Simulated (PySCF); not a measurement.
**Spin–spin coupling constants**

Cartesian coordinates in Å; atom numbers follow the order of the lines, from 1:
```xyz
19

Ga    0.0107    0.0036   -1.0998
C     0.0252   -0.0186    1.0814
N     0.0063   -0.0204    2.2439
C    -0.0235   -0.0232    3.6510
H     0.4859    0.8717    4.0352
H     0.4830   -0.9212    4.0317
H    -1.0659   -0.0223    3.9997
C     1.9756    0.0150   -1.4519
H     2.1512   -0.0153   -2.5403
H     2.4851   -0.8596   -1.0170
H     2.4643    0.9247   -1.0681
C    -0.9847    1.7094   -1.3921
H    -1.0572    1.9062   -2.4750
H    -0.4771    2.5761   -0.9392
H    -2.0138    1.6700   -1.0005
C    -0.9819   -1.6965   -1.4293
H    -1.9873   -1.6883   -0.9784
H    -0.4432   -2.5803   -1.0517
H    -1.1156   -1.8376   -2.5150
```

Couplings: PBE/pcJ-1 (pcSseg-1 on Ga) (spin–dipole term only in couplings to heteroatoms) in PySCF 2.14.0 with density-fitted response routines, geometry PBE0-D3(BJ)/def2-SVP; gas phase, one conformer, non-relativistic. Couplings are averaged over pairs made equivalent by symmetry, fast rotation or ring inversion, so a value needn't be that of the named pair in this geometry, while other rotamers aren't included; one pair stands for each set, and the list holds those of at least 0.8 Hz over up to four bonds.

Isotopes: ¹³C, ¹H, ¹⁵N.

```
   pair  bonds  J (Hz)
 C2, N3      1   -17.4
 N3, C4      1       ?
 C4, H5      1   137.8
 C8, H9      1   117.8
 C2, C4      2       ?
 C2, C8      2     6.3
 N3, H5      2     2.2
 H5, H6      2   -14.7
C8, C12      2     5.3
H9, H10      2   -11.5
 C2, H5      3       ?
 C2, H9      3     3.3
C8, H13      3       ?
```

Estimate the withheld couplings, with signs.

Answers


- ¹J(N3,C4) = -12.8 Hz (bond length 1.407 Å)
- ²J(C2,C4) = -6.5 Hz (angle at N3 180°)
- ³J(C2,H5) = 3.6 Hz
- ³J(C8,H13) = 1.3 Hz (mean over equivalent pairs that range from -0.8 to 4.7 Hz in this conformer)

Relativistic effects of the heavier atoms present are left out.

Run time: the PBE/pcJ-1 Ga:pcSseg-1 indirect spin-spin coupling run behind this (19 atoms in its input) needed 3.4 min on one thread of Intel Xeon at 2.5 GHz, with a peak memory of 1.3 GiB. The host was shared with other jobs, which can slow a run.
